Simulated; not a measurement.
Reactions of `FB(Cl)C[SiH3]`.

Calculated with an electronic-structure code (gas phase, PBE0-D4/def2-TZVP geometries, no zero-point term in ΔE). CBS: MP2 limit from def2 TZ/QZ plus the TZ coupled-cluster correction, frozen cores. This one scheme is used for every species. Functionals use def2-TZVPP. For Se outer-core shells are correlated without core-valence functions, which leaves a few kJ/mol of doubt a bond. Scalar relativity is left out up to krypton. One conformer a species, not always the lowest.

```csv
reaction,ωB97M-V (eV)
`FB(Cl)C[SiH3]` + H₂S → `FB(S)Cl` + `C[SiH3]`,-0.43
`FB(Cl)C[SiH3]` + NH₃ → `NB(F)Cl` + `C[SiH3]`,-1.02
`FB(Cl)C[SiH3]` + `CCO` → `CCOB(F)Cl` + `C[SiH3]`,-1.24
`FB(Cl)C[SiH3]` + `CC(C)N` → `CC(C)NB(F)Cl` + `C[SiH3]`,-1.11
`FB(Cl)C[SiH3]` + `C[SeH]` → `C[Se]B(F)Cl` + `C[SiH3]`,-0.41
`FB(Cl)C[SiH3]` + `FCCCl` → `FCC[SiH3]` + `FB(Cl)CCl`,0.36
```

(1) Give the CCSD(T)/CBS values in the same order. (An estimate is asked.)

Largest T1 diagnostic: 0.012, for `FB(S)Cl`.

Answers

(1) Computed: -0.43, -0.98, -1.22, -1.09, -0.46, 0.38 eV.

Wall-clock times of runs on species here: PBE0-D4/def2-TZVP vibrational analysis (12 runs), 2.9 s to 3.3 min each. They ran on 2 to 4 threads of various AMD EPYC, Arm Neoverse and Intel Xeon processors (where recorded). Some shared hosts; development build.
